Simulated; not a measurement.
The numbers below are computed, except where a source is named.
Ionisation ladder of plutonium, from Pu44+ to Pu65+. Each ion is in the ground configuration listed by NIST, and IE = E(next ion) - E(this ion). Level of theory: scalar-relativistic Kohn-Sham, r2SCAN, spin-polarised, spherical densities, finite nucleus; open shells are filled with parallel spins first (spin-orbit coupling, left out, can overturn this in heavy ions); meta-GGA in the generalised Kohn-Sham scheme; Fermi nuclear charge, rms radius 5.8948 fm (a radial shooting solver on a logarithmic mesh with Libxc functionals).

[
 {"species": "Pu44+", "configuration": "[Kr] 4d10 4f4", "E (hartree)": "-28353.6611", "IE, Delta-SCF (eV)": "2162.0", "-e(HOMO) (eV)": "2125.4", "HOMO": "4f up", "<r> HOMO (bohr)": "0.295", "IE, NIST (eV)": "2150", "kind": "theory", "error (eV)": "+12.0"},
 {"species": "Pu45+", "configuration": "[Kr] 4d10 4f3", "E (hartree)": "-28274.2079", "IE, Delta-SCF (eV)": "2237.4", "-e(HOMO) (eV)": "2200.4", "HOMO": "4f up", "<r> HOMO (bohr)": "0.292", "IE, NIST (eV)": "2230", "kind": "theory", "error (eV)": "+7.4"},
 {"species": "Pu46+", "configuration": "[Kr] 4d10 4f2", "E (hartree)": "-28191.9854", "IE, Delta-SCF (eV)": "2313.5", "-e(HOMO) (eV)": "2276.2", "HOMO": "4f up", "<r> HOMO (bohr)": "0.290", "IE, NIST (eV)": "2310", "kind": "theory", "error (eV)": "+3.5"},
 {"species": "Pu47+", "configuration": "[Kr] 4d10 4f1", "E (hartree)": "-28106.9643", "IE, Delta-SCF (eV)": "2390.5", "-e(HOMO) (eV)": "2352.8", "HOMO": "4f up", "<r> HOMO (bohr)": "0.287", "IE, NIST (eV)": "2390", "kind": "theory", "error (eV)": "+0.5"},
 {"species": "Pu48+", "configuration": "[Kr] 4d10", "E (hartree)": "-28019.1169", "IE, Delta-SCF (eV)": "2804.5", "-e(HOMO) (eV)": "2771.0", "HOMO": "4d", "<r> HOMO (bohr)": "0.309", "IE, NIST (eV)": "2774", "kind": "theory", "error (eV)": "+30.5"},
 {"species": "Pu49+", "configuration": "[Kr] 4d9", "E (hartree)": "-27916.0535", "IE, Delta-SCF (eV)": "2876.1", "-e(HOMO) (eV)": "2842.5", "HOMO": "4d down", "<r> HOMO (bohr)": "0.307", "IE, NIST (eV)": "2844", "kind": "theory", "error (eV)": "+32.1"},
 {"species": "Pu50+", "configuration": "[Kr] 4d8", "E (hartree)": "-27810.3578", "IE, Delta-SCF (eV)": "2948.0", "-e(HOMO) (eV)": "2914.3", "HOMO": "4d down", "<r> HOMO (bohr)": "0.305", "IE, NIST (eV)": "2918", "kind": "theory", "error (eV)": "+30.0"},
 {"species": "Pu51+", "configuration": "[Kr] 4d7", "E (hartree)": "-27702.0226", "IE, Delta-SCF (eV)": "3019.9", "-e(HOMO) (eV)": "2986.2", "HOMO": "4d down", "<r> HOMO (bohr)": "0.304", "IE, NIST (eV)": "2997", "kind": "theory", "error (eV)": "+22.9"},
 {"species": "Pu52+", "configuration": "[Kr] 4d6", "E (hartree)": "-27591.0430", "IE, Delta-SCF (eV)": "3092.0", "-e(HOMO) (eV)": "3058.2", "HOMO": "4d down", "<r> HOMO (bohr)": "0.302", "IE, NIST (eV)": "3072", "kind": "theory", "error (eV)": "+20.0"},
 {"species": "Pu53+", "configuration": "[Kr] 4d5", "E (hartree)": "-27477.4152", "IE, Delta-SCF (eV)": "3190.8", "-e(HOMO) (eV)": "3155.8", "HOMO": "4d up", "<r> HOMO (bohr)": "0.300", "IE, NIST (eV)": "3146", "kind": "theory", "error (eV)": "+44.8"},
 {"species": "Pu54+", "configuration": "[Kr] 4d4", "E (hartree)": "-27360.1545", "IE, Delta-SCF (eV)": "3265.6", "-e(HOMO) (eV)": "3230.5", "HOMO": "4d up", "<r> HOMO (bohr)": "0.298", "IE, NIST (eV)": "3290", "kind": "theory", "error (eV)": "-24.4"},
 {"species": "Pu55+", "configuration": "[Kr] 4d3", "E (hartree)": "-27240.1457", "IE, Delta-SCF (eV)": "3340.6", "-e(HOMO) (eV)": "3305.4", "HOMO": "4d up", "<r> HOMO (bohr)": "0.297", "IE, NIST (eV)": "3366", "kind": "theory", "error (eV)": "-25.4"},
 {"species": "Pu56+", "configuration": "[Kr] 4d2", "E (hartree)": "-27117.3819", "IE, Delta-SCF (eV)": "3415.7", "-e(HOMO) (eV)": "3380.4", "HOMO": "4d up", "<r> HOMO (bohr)": "0.295", "IE, NIST (eV)": "3449", "kind": "theory", "error (eV)": "-33.3"},
 {"species": "Pu57+", "configuration": "[Kr] 4d1", "E (hartree)": "-26991.8586", "IE, Delta-SCF (eV)": "3490.9", "-e(HOMO) (eV)": "3455.5", "HOMO": "4d up", "<r> HOMO (bohr)": "0.294", "IE, NIST (eV)": "3527", "kind": "theory", "error (eV)": "-36.1"},
 {"species": "Pu58+", "configuration": "[Kr]", "E (hartree)": "-26863.5721", "IE, Delta-SCF (eV)": "3933.7", "-e(HOMO) (eV)": "3899.7", "HOMO": "4p", "<r> HOMO (bohr)": "0.296", "IE, NIST (eV)": "3836", "kind": "theory", "error (eV)": "+97.7"},
 {"species": "Pu59+", "configuration": "[Ar] 3d10 4s2 4p5", "E (hartree)": "-26719.0122", "IE, Delta-SCF (eV)": "4006.8", "-e(HOMO) (eV)": "3973.6", "HOMO": "4p down", "<r> HOMO (bohr)": "0.294", "IE, NIST (eV)": "3911", "kind": "theory", "error (eV)": "+95.8"},
 {"species": "Pu60+", "configuration": "[Ar] 3d10 4s2 4p4", "E (hartree)": "-26571.7637", "IE, Delta-SCF (eV)": "4077.7", "-e(HOMO) (eV)": "4045.8", "HOMO": "4p down", "<r> HOMO (bohr)": "0.293", "IE, NIST (eV)": "3993", "kind": "theory", "error (eV)": "+84.7"},
 {"species": "Pu61+", "configuration": "[Ar] 3d10 4s2 4p3", "E (hartree)": "-26421.9096", "IE, Delta-SCF (eV)": "4179.1", "-e(HOMO) (eV)": "4144.3", "HOMO": "4p up", "<r> HOMO (bohr)": "0.292", "IE, NIST (eV)": "4068", "kind": "theory", "error (eV)": "+111.1"},
 {"species": "Pu62+", "configuration": "[Ar] 3d10 4s2 4p2", "E (hartree)": "-26268.3295", "IE, Delta-SCF (eV)": "4253.7", "-e(HOMO) (eV)": "4219.6", "HOMO": "4p up", "<r> HOMO (bohr)": "0.291", "IE, NIST (eV)": "4496", "kind": "theory", "error (eV)": "-242.3"},
 {"species": "Pu63+", "configuration": "[Ar] 3d10 4s2 4p1", "E (hartree)": "-26112.0102", "IE, Delta-SCF (eV)": "4325.9", "-e(HOMO) (eV)": "4293.1", "HOMO": "4p up", "<r> HOMO (bohr)": "0.290", "IE, NIST (eV)": "4585", "kind": "theory", "error (eV)": "-259.1"},
 {"species": "Pu64+", "configuration": "[Ar] 3d10 4s2", "E (hartree)": "-25953.0368", "IE, Delta-SCF (eV)": "4823.6", "-e(HOMO) (eV)": "4793.7", "HOMO": "4s", "<r> HOMO (bohr)": "0.277", "IE, NIST (eV)": "4807", "kind": "theory", "error (eV)": "+16.6"},
 {"species": "Pu65+", "configuration": "[Ar] 3d10 4s1", "E (hartree)": "-25775.7740", "IE, Delta-SCF (eV)": "4911.1", "-e(HOMO) (eV)": "4880.9", "HOMO": "4s up", "<r> HOMO (bohr)": "0.276", "IE, NIST (eV)": "4890", "kind": "theory", "error (eV)": "+21.1"}
]

Reference values: NIST Atomic Spectra Database (exp. = measured, semi-emp. = semi-empirical, theory = theoretical value adopted there). The ionisation energy per charge of the ion left behind rises most, in proportion, at Pu48+ ([Kr] 4d10), from 49.801 to 57.235 eV. Open shells are spherical and high-spin; term and fine-structure splittings are not resolved. Spin-orbit splitting is averaged out at the scalar-relativistic level.

Run times: 23 timed runs behind this needed 0.14 to 0.19 s of wall time each (median 0.17 s), on one thread (processor not recorded).
